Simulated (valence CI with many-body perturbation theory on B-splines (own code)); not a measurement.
Level structure of Bh XXXVII

Method: relativistic CI+MBPT: three valence electrons over a frozen Dirac-Fock core [Xe] 4f14, radial functions for each j: 7 s, 7 p, 8 d, 6 f, 4 g, 1 h, with the one-electron correlation potential Σ1, the two-electron term Σ2, the three-electron term Σ3, Breit, model QED; selected CI, second order for the rest, scaled by the run's own slope (own B-spline code, finite nucleus).

The last digits are not significant, and no measured levels were compared; by estimate large intervals hold to a few tenths of a per cent, small ones and those within an open d or f shell to about a per cent. The list stops below the first excitations out of the core.

Levels 1 to 19 of 19, with energies above the lowest level, (5d3/2^3) J=3/2. "Leading %" is the weight of the configuration and term that name the level; weights of strongly mixed levels are sums over their largest components and can fall short. In the jj column 3d3/2^4 stands for four electrons in 3d with j = 3/2. Lifetimes count E1, E2, E3, M1 and M2 decay at the calculated energies, and are blank where another channel may lead or the interval is too uncertain; long ones can be off by a factor of two.

| No. | Configuration | Term | J | E (cm⁻¹) | Leading % | Leading jj | g | Lifetime |
| --- | --- | --- | --- | --- | --- | --- | --- | --- |
| 1 | 5d3 | 2D | 3/2 | 0 | 41 | 5d3/2^3 (99 %) | 0.748 |  |
| 2 | 5d3 | 4F | 5/2 | 223970 | 80 | 5d3/2^2 5d5/2 (99 %) | 1.062 | 3.99 μs |
| 3 | 5d3 | 4P | 3/2 | 236680 | 38 | 5d3/2^2 5d5/2 (99 %) | 1.166 | 5.12 μs |
| 4 | 5d3 | 4P | 1/2 | 250070 | 56 | 5d3/2^2 5d5/2 (100 %) | 1.796 | 13.5 μs |
| 5 | 5d3 | 2H | 9/2 | 250080 | 49 | 5d3/2^2 5d5/2 (100 %) | 1.032 | 9020 s |
| 6 | 5d3 | 2G | 7/2 | 250170 | 50 | 5d3/2^2 5d5/2 (99 %) | 1.038 | 1.27 ms |
| 7 | 5d3 | 2D | 5/2 | 306220 | 49 | 5d3/2^2 5d5/2 (98 %) | 1.219 | 48.1 μs |
| 8 | 5d3 | 4F | 7/2 | 469540 | 71 | 5d3/2 5d5/2^2 (99 %) | 1.138 | 2.29 μs |
| 9 | 5d3 | 4F | 9/2 | 482670 | 49 | 5d3/2 5d5/2^2 (99 %) | 1.135 | 3.90 μs |
| 10 | 5d3 | 4P | 3/2 | 491670 | 40 | 5d3/2 5d5/2^2 (100 %) | 1.107 | 2.06 μs |
| 11 | 5d3 | 2P | 1/2 | 498820 | 56 | 5d3/2 5d5/2^2 (100 %) | 1.534 | 3.06 μs |
| 12 | 5d3 | 4P | 5/2 | 499950 | 47 | 5d3/2 5d5/2^2 (98 %) | 1.329 | 3.62 μs |
| 13 | 5d3 | 2H | 11/2 | 505640 | 100 | 5d3/2 5d5/2^2 (100 %) | 1.087 | 10.0 μs |
| 14 | 5d3 | 2D | 5/2 | 524060 | 44 | 5d3/2 5d5/2^2 (99 %) | 1.081 | 6.25 μs |
| 15 | 5d3 | 2F | 7/2 | 524360 | 75 | 5d3/2 5d5/2^2 (99 %) | 1.083 | 7.85 μs |
| 16 | 5d3 | 2D | 3/2 | 572120 | 83 | 5d3/2 5d5/2^2 (98 %) | 0.861 | 4.34 μs |
| 17 | 5d3 | 2G | 9/2 | 727930 | 48 | 5d5/2^3 (99 %) | 1.176 | 2.00 μs |
| 18 | 5d3 | 2P | 3/2 | 757360 | 45 | 5d5/2^3 (99 %) | 1.166 | 1.92 μs |
| 19 | 5d3 | 2D | 5/2 | 781920 | 58 | 5d5/2^3 (98 %) | 1.178 | 1.67 μs |

The ionisation energy to 5d2 3F_2 of the next ion comes out as 1238.7 eV (NIST: 1237 ± 5 eV (theoretical)). All 19 levels together are meant to be complete up to 955610 cm⁻¹.

Time and hardware: the calculation behind this needed 59 s of wall time on one thread of Intel Xeon at 2.3 GHz. The host was shared with other jobs.
